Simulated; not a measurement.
All values below come from PBE0-D3(BJ)/def2-TZVP. In this run the bonds changed from the drawn structure B1=CBB1. No frequencies were computed at this level; a stability line speaks of the orbitals, not of the geometry.

Input:
```yaml
crystal:
  periodic: [false, false, false]
  atoms:
    - { symbol: B, position_ang: [-0.0314, -1.460293, -0.148014] }
    - { symbol: C, position_ang: [-1.107949, -0.309574, 0.005155] }
    - { symbol: B, position_ang: [-0.048509, 0.829615, -0.015369] }
    - { symbol: B, position_ang: [1.193393, -0.276534, -0.179371] }
    - { symbol: H, position_ang: [-2.1684, -0.475937, 0.08153] }
    - { symbol: H, position_ang: [-0.111983, 2.002077, -0.046197] }
    - { symbol: H, position_ang: [2.274848, -0.309355, 0.302266] }
basis:
  gaussian: { orbitals: def2-tzvp }
hamiltonian:
  xc: pbe0
  dispersion: d3bj
relax:
  max_steps: 150
```

Output:

```
WARN dft: RAYON_NUM_THREADS=2 ignored (pool sized by the plan → 2); use --threads N
Functional definition: PBE0
819 factors; their error is unknown
mean field evaluation 1: about -3098.5412 eV, gradient 5.3e1 eV
mean field evaluation 2: about -3071.9905 eV, gradient 1.0e2 eV
mean field evaluation 4: about -3106.3045 eV, gradient 7.5e0 eV
mean field evaluation 8: about -3106.4978 eV, gradient 1.9e-1 eV
mean field evaluation 16: about -3106.4886 eV, gradient 1.1e-4 eV
mean field -3106.48864161 eV, -114.1613519255 hartree, gradient 3.3e-5 eV, S^2 0.000000; 0 other end points of the search recorded, 0 dependent functions left out
reference -3106.48867394 eV, -114.1613531137 hartree; 12, 12 occupied and 130, 130 virtual orbitals, 819 factors
relax step   1: F+E_penalty+E_count = -3106.59874310 eV  Δ(F+E_penalty+E_count) = +0.000e0 eV  max|allowed force component| = 6.150e0 eV/Å  Δτ_max = 0.0000 Å  (29 SCF iters, accepted)
these checks for a lower state are left out or cut short: starts, cluster_reference, orbital_swaps, neighbouring_geometries, increment
819 factors; their error is unknown
mean field -3108.10594447 eV, -114.2207867094 hartree, gradient 1.6e-5 eV, S^2 0.000000; 0 other end points of the search recorded, 0 dependent functions left out
reference -3108.10597667 eV, -114.2207878928 hartree; 12, 12 occupied and 130, 130 virtual orbitals, 819 factors
relax step   2: F+E_penalty+E_count = -3108.20797391 eV  Δ(F+E_penalty+E_count) = -1.609e0 eV  max|allowed force component| = 4.098e0 eV/Å  Δτ_max = 0.1948 Å  (38 SCF iters, accepted)
these checks for a lower state are left out or cut short: starts, cluster_reference, orbital_swaps, neighbouring_geometries, increment
819 factors; their error is unknown
mean field evaluation 32: about -3108.6801 eV, gradient 5.0e-3 eV
mean field -3108.68013992 eV, -114.2418880031 hartree, gradient 1.2e-5 eV, S^2 0.000000; 0 other end points of the search recorded, 0 dependent functions left out
reference -3108.68017160 eV, -114.2418891673 hartree; 12, 12 occupied and 130, 130 virtual orbitals, 819 factors
relax step   3: F+E_penalty+E_count = -3108.77836993 eV  Δ(F+E_penalty+E_count) = -5.704e-1 eV  max|allowed force component| = 1.373e0 eV/Å  Δτ_max = 0.1990 Å  (38 SCF iters, accepted)
these checks for a lower state are left out or cut short: starts, cluster_reference, orbital_swaps, neighbouring_geometries, increment
819 factors; their error is unknown
mean field -3108.75343575 eV, -114.2445815749 hartree, gradient 1.2e-5 eV, S^2 0.000000; 0 other end points of the search recorded, 0 dependent functions left out
reference -3108.75346735 eV, -114.2445827364 hartree; 12, 12 occupied and 130, 130 virtual orbitals, 819 factors
relax step   4: F+E_penalty+E_count = -3108.85168442 eV  Δ(F+E_penalty+E_count) = -7.331e-2 eV  max|allowed force component| = 4.769e-1 eV/Å  Δτ_max = 0.0828 Å  (32 SCF iters, accepted)
these checks for a lower state are left out or cut short: starts, cluster_reference, orbital_swaps, neighbouring_geometries, increment
819 factors; their error is unknown
mean field -3108.77512904 eV, -114.2453787888 hartree, gradient 1.1e-5 eV, S^2 0.000000; 0 other end points of the search recorded, 0 dependent functions left out
reference -3108.77516071 eV, -114.2453799527 hartree; 12, 12 occupied and 130, 130 virtual orbitals, 819 factors
relax step   5: F+E_penalty+E_count = -3108.87350092 eV  Δ(F+E_penalty+E_count) = -2.182e-2 eV  max|allowed force component| = 1.441e-1 eV/Å  Δτ_max = 0.0745 Å  (32 SCF iters, accepted)
these checks for a lower state are left out or cut short: starts, cluster_reference, orbital_swaps, neighbouring_geometries, increment
819 factors; their error is unknown
mean field -3108.77484566 eV, -114.2453683748 hartree, gradient 1.1e-5 eV, S^2 0.000000; 0 other end points of the search recorded, 0 dependent functions left out
reference -3108.77487732 eV, -114.2453695382 hartree; 12, 12 occupied and 130, 130 virtual orbitals, 819 factors
relax step   6: F+E_penalty+E_count = -3108.87325244 eV  Δ(F+E_penalty+E_count) = +2.485e-4 eV  max|allowed force component| = 9.852e-2 eV/Å  Δτ_max = 0.0337 Å  (32 SCF iters, rejected (line search))
these checks for a lower state are left out or cut short: starts, cluster_reference, orbital_swaps, neighbouring_geometries, increment
819 factors; their error is unknown
mean field -3108.77645643 eV, -114.2454275693 hartree, gradient 1.1e-5 eV, S^2 0.000000; 0 other end points of the search recorded, 0 dependent functions left out
reference -3108.77648808 eV, -114.2454287326 hartree; 12, 12 occupied and 130, 130 virtual orbitals, 819 factors
relax step   7: F+E_penalty+E_count = -3108.87486742 eV  Δ(F+E_penalty+E_count) = -1.367e-3 eV  max|allowed force component| = 5.454e-2 eV/Å  Δτ_max = 0.0117 Å  (34 SCF iters, accepted)
these checks for a lower state are left out or cut short: starts, cluster_reference, orbital_swaps, neighbouring_geometries, increment
819 factors; their error is unknown
mean field evaluation 64: about -3108.7824 eV, gradient 2.4e-4 eV
mean field -3108.77648364 eV, -114.2454285695 hartree, gradient 1.1e-5 eV, S^2 0.000000; 0 other end points of the search recorded, 0 dependent functions left out
reference -3108.77651530 eV, -114.2454297328 hartree; 12, 12 occupied and 130, 130 virtual orbitals, 819 factors
relax step   8: F+E_penalty+E_count = -3108.87490356 eV  Δ(F+E_penalty+E_count) = -3.614e-5 eV  max|allowed force component| = 3.492e-2 eV/Å  Δτ_max = 0.0025 Å  (35 SCF iters, accepted)
these checks for a lower state are left out or cut short: starts, cluster_reference, orbital_swaps, neighbouring_geometries, increment
819 factors; their error is unknown
mean field -3108.77651807 eV, -114.2454298346 hartree, gradient 1.1e-5 eV, S^2 0.000000; 0 other end points of the search recorded, 0 dependent functions left out
reference -3108.77654972 eV, -114.2454309978 hartree; 12, 12 occupied and 130, 130 virtual orbitals, 819 factors
relax step   9: F+E_penalty+E_count = -3108.87492594 eV  Δ(F+E_penalty+E_count) = -2.238e-5 eV  max|allowed force component| = 1.276e-2 eV/Å  Δτ_max = 0.0019 Å  (35 SCF iters, accepted)
these checks for a lower state are left out or cut short: starts, cluster_reference, orbital_swaps, neighbouring_geometries, increment
819 factors; their error is unknown
mean field -3108.77652001 eV, -114.2454299061 hartree, gradient 1.1e-5 eV, S^2 0.000000; 0 other end points of the search recorded, 0 dependent functions left out
reference -3108.77655167 eV, -114.2454310693 hartree; 12, 12 occupied and 130, 130 virtual orbitals, 819 factors
relax step  10: F+E_penalty+E_count = -3108.87493276 eV  Δ(F+E_penalty+E_count) = -6.813e-6 eV  max|allowed force component| = 3.424e-3 eV/Å  Δτ_max = 0.0012 Å  (35 SCF iters, accepted)
819 factors; their error is unknown
mean field evaluation 96: about -3108.7821 eV, gradient 3.2e-1 eV
mean field -3108.77652001 eV, -114.2454299061 hartree, gradient 1.1e-5 eV, S^2 0.000000; 1 other end points of the search recorded, 0 dependent functions left out
reference -3108.77655167 eV, -114.2454310693 hartree; 12, 12 occupied and 130, 130 virtual orbitals, 819 factors
Total energy: -3108.87496441 eV, -114.2490476709 hartree
Atom 0 at    -0.034363    -1.105775     0.001250 Å, force    -0.002495     0.002942    -0.000129 eV/Å
Atom 1 at    -1.242649    -0.369714    -0.032161 Å, force     0.003117    -0.001155    -0.000069 eV/Å
Atom 2 at    -0.106632     0.615129    -0.004047 Å, force     0.001117     0.002496     0.000076 eV/Å
Atom 3 at     1.329290    -0.370661     0.035892 Å, force    -0.000435    -0.000879     0.000228 eV/Å
Atom 4 at    -2.317442    -0.359144    -0.060640 Å, force    -0.002755    -0.000517     0.000010 eV/Å
Atom 5 at    -0.124906     1.804608    -0.006852 Å, force    -0.000130    -0.003424    -0.000030 eV/Å
Atom 6 at     2.496702    -0.214444     0.066559 Å, force     0.001581     0.000539    -0.000086 eV/Å
Dipole moment:    -0.120439     0.048011    -0.003294 e Å
```

Cost: roughly 30 core-seconds.
